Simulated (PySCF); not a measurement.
**Exercise with solution: dipole moment from atomic charges**

Ga(H)2(F)(OH2) (FGaH4O), SMILES O.[GaH2][F] (of its parts, which are bonded in the computed structure), neutral, multiplicity 1. Atoms are numbered in the order given.

```xyz
7

Ga     0.3561    -0.4289    -0.0501
H      0.6090    -1.2289     1.2703
H      1.2515    -0.2025    -1.3221
F     -1.4307    -0.2269    -0.4170
O      0.0539     1.6230     0.6246
H     -0.8918     1.5187     0.3586
H      0.4360     2.2674     0.0016
```
Charge 0, spin multiplicity 1.

Coordinates come from a PBE-D3(BJ)/def2-TZVP optimisation.

Charges (e) from r2SCAN/def2-TZVPD (PySCF):

```
atom     IAO  ESP fit
----  ------  -------
Ga1    0.728    0.672
H2    -0.151   -0.173
H3    -0.162   -0.212
F4    -0.583   -0.453
O5    -0.612   -0.582
H6     0.393    0.363
H7     0.387    0.386
```

The dipole moment of the full density is 3.00 D.

**Question.** What dipole moment does each set of point charges give, and which comes closer to that of the density?

**Answer.** 
μ = Σ q r, and 1 e Å = 4.8032 D.
IAO: Σ q r = (0.584, 0.519, -0.012) e Å, |μ| = 3.75 D.
ESP fit: Σ q r = (0.330, 0.552, -0.017) e Å, |μ| = 3.09 D.
ESP fit comes closer in size. Point charges leave out the atoms' own dipoles (lone pairs, polarised bonds); fits to the potential absorb them, partitions of the density don't.
